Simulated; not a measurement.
Al2(mu-OMe)2(OH)4 (C2H10Al2O6), SMILES C[O][Al]([OH])[OH].C[O][Al]([OH])[OH] (of the two monomers; the molecule is their bridged dimer), neutral, multiplicity 1.

Geometry optimised at B3LYP-D3(BJ)/def2-SVP. The isomer is the one that the SMILES or the coordinates give; other isomers of the formula were not compared. One conformer was computed; it need not be the lowest.

Two levels are set side by side: PBE/def2-SVPD and PBE0/def2-SVPD. Energy differences of separate SCF runs at the same geometry; the states with an electron removed or added have multiplicity 2 and 2. Differences are taken from unrounded values.

```json
[
 {"quantity": "vertical ionisation energy (eV)", "PBE0": "10.19", "PBE": "9.26", "PBE minus PBE0": "-0.93"},
 {"quantity": "vertical singlet–triplet gap (eV)", "PBE0": "6.95", "PBE": "5.77", "PBE minus PBE0": "-1.18"}
]
```
